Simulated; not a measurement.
A nudged elastic band was laid between two geometries of CH5Ga + FH (9 atoms, charge 0, multiplicity 1).

The calculation used RKS PBE0-D4/def2-SVP.

```
movable images  : 7
climbing image  : yes
spring          : 5.0 eV/Å²
optimiser       : quadratic models (default)
start path      : through a guess of the saddle point
force threshold : 0.03 eV/Å
iteration limit : 60
end points      : relaxed
```

Image 0:

```xyz
9
Properties=species:S:1:pos:R:3
Ga 0.010 0.068 -0.020
H -0.037 0.301 1.575
H 1.428 0.131 -0.687
C -1.704 0.042 -0.979
H -2.215 -0.915 -0.784
H -2.364 0.845 -0.616
H -1.581 0.150 -2.066
F 0.075 -2.057 0.927
H 0.054 -1.478 1.669
```

Image 8:

```xyz
9
Properties=species:S:1:pos:R:3
Ga 0.128 -0.531 -0.432
H -0.277 0.135 2.014
H 1.479 0.254 -0.487
C -1.688 -0.058 -0.966
H -2.398 -0.828 -0.631
H -1.982 0.915 -0.543
H -1.751 0.024 -2.063
F 0.324 -2.202 0.121
H -0.167 -0.621 2.009
```

Which bonds break or form, and what moves?

Bonds broken: Ga1–H2, F8–H9. Bonds formed: Ga1–F8, H2–H9. CH5Ga + FH becomes CH4FGa + H2.

Give the energies along the band, and the barrier.

The run converged. The highest image is number 3 of 0 to 8, 0.262 eV above the first end and 0.866 eV above the last; the last end lies 0.604 eV below the first. A vibrational analysis at the climbing image gives 2 clearly imaginary modes (900i, 55i cm⁻¹): a point of higher order, so a lower path passes nearby. The orbitals stay closed-shell, which can raise the energy where a bond breaks towards radicals; this wasn't checked here.

```tsv
image	path coordinate (Å)	energy (eV)	Ga1–H2 (Å)	F8–H9 (Å)	Ga1–F8 (Å)
0	0.00	0.000	1.61	0.94	2.33
1	0.36	0.001	1.61	0.94	2.32
2	0.72	0.062	1.65	0.98	2.22
3	1.08	0.262	1.79	1.17	2.02
4	1.48	-0.176	2.00	1.59	1.86
5	1.87	-0.518	2.28	2.00	1.79
6	2.27	-0.597	2.55	2.40	1.77
7	2.66	-0.602	2.59	2.49	1.77
8	3.06	-0.604	2.57	2.51	1.77
```

What is the geometry of the highest image?


```xyz
9
Properties=species:S:1:pos:R:3
Ga 0.046 -0.225 -0.139
H -0.048 0.097 1.615
H 1.509 0.026 -0.612
C -1.705 -0.011 -0.973
H -2.226 -0.981 -0.979
H -2.317 0.698 -0.396
H -1.626 0.354 -2.007
F 0.046 -1.930 0.942
H -0.012 -0.939 1.571
```

Run time: 2.7 min on 2 threads of Arm Neoverse V2, with other jobs on the host, peak memory 0.2 GiB.
